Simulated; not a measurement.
Consider the redistribution: `N=C1O[SiH]1N` + `[CH3][SbH][OH]` → `N=C1O[SiH]1O` + `[CH3][SbH][NH2]`.

Program: an electronic-structure code. Geometries: PBE0-D4/def2-TZVP. ΔE: electronic, gas phase. CCSD(T)/CBS is the MP2 limit (def2-TZVPP, def2-QZVPP) plus CCSD(T) − MP2 in def2-TZVPP, frozen cores. DFT in def2-TZVPP. Elements past krypton have def2 core potentials. For Sb outer-core shells are correlated without core-valence functions, which leaves a few kJ/mol of doubt a bond. Each species was taken in one conformer, which may not be the lowest.

`N=C1O[SiH]1N`:

Z-matrix (Å, degrees):
```
Si
N 1 1.679
C 1 1.788 2 125.2
O 1 1.688 2 120.7 3 57.7
H 1 1.474 2 108.3 3 -164.0
H 2 1.005 1 122.5 3 170.6
H 2 1.006 1 124.1 3 -11.4
N 3 1.245 1 166.5 2 -73.2
H 8 1.023 3 111.3 1 174.8
```

`[CH3][SbH][OH]`:

```xyz
8

C    -1.073   -0.518    0.021
Sb    0.394    0.876    0.725
O     1.873   -0.051   -0.204
H    -2.060   -0.052    0.017
H    -1.088   -1.393    0.669
H    -0.802   -0.813   -0.992
H     0.084    1.973   -0.562
H     2.672   -0.022    0.327
```

`N=C1O[SiH]1O`:

```xyz
8

N    -2.049    0.676   -0.139
C    -0.827    0.445   -0.145
O     0.233    0.988    0.635
Si    0.826   -0.175   -0.421
O     1.427   -1.562    0.158
H    -2.296    1.391    0.550
H     1.739    0.259   -1.487
H     0.947   -2.022    0.850
```

`[CH3][SbH][NH2]`:

```xyz
9

C     0.194   -0.342   -1.374
Sb    0.186    1.206    0.117
N     0.380   -0.098    1.671
H     1.211   -0.720   -1.476
H    -0.139    0.064   -2.330
H    -0.467   -1.154   -1.073
H    -1.535    1.328    0.092
H    -0.444   -0.661    1.840
H     0.614    0.377    2.534
```

| level | ΔE (kJ/mol) | difference from CCSD(T)/CBS |
| --- | --- | --- |
| LDA (SPW92) | -10.2 | 2.3 |
| PBE-D4 | -9.7 | 2.8 |
| BLYP-D4 | -9.6 | 2.9 |
| r2SCAN0-D4 | -13.0 | -0.5 |
| BHLYP-D4 | -12.9 | -0.4 |
| PBE | -9.2 | 3.3 |
| r2SCAN | -10.8 | 1.7 |
| MP2/def2-SVP | -16.1 | -3.6 |
| MP2/def2-TZVPP | -18.0 | -5.5 |
| CCSD/CBS(def2) | -12.4 | 0.1 |
| CCSD(T)/CBS | -12.5 | 0 |

Largest T1 diagnostic among the species: 0.016.

From BLYP to BHLYP (50 % exact exchange), in def2-TZVPP and without D4, ΔE moves by −3.5 kJ/mol. Leaving LDA and LC-ωPBE aside and taking each functional with its dispersion term where it has one, the values, not all of them listed here, spread over 5.1 kJ/mol, from PBE-QIDH to BLYP-D4.

CCSD(T)/CBS has its own doubt, a few kJ/mol and more with outer-core shells, so smaller differences from it don't rank the levels.

Wall times of runs on species here (8 to 9 atoms): BLYP-D4/def2-TZVPP single point (4 runs), 1.9 to 3 s each; PBE-D4/def2-TZVPP single point (4 runs), 2.3 to 3.4 s each; BHLYP-D4/def2-TZVPP single point (4 runs), 2.5 to 3.9 s each; r2SCAN0-D4/def2-TZVPP single point (4 runs), 4.1 to 6.5 s each; PBE0-D4/def2-TZVP relaxation (4 runs), 30 to 62 s each; PBE0-D4/def2-TZVP vibrational analysis (4 runs), 84 s to 2.9 min each. They ran on 2 threads of various Arm Neoverse and Intel Xeon processors. The hosts were shared with other jobs. The program was a development build.
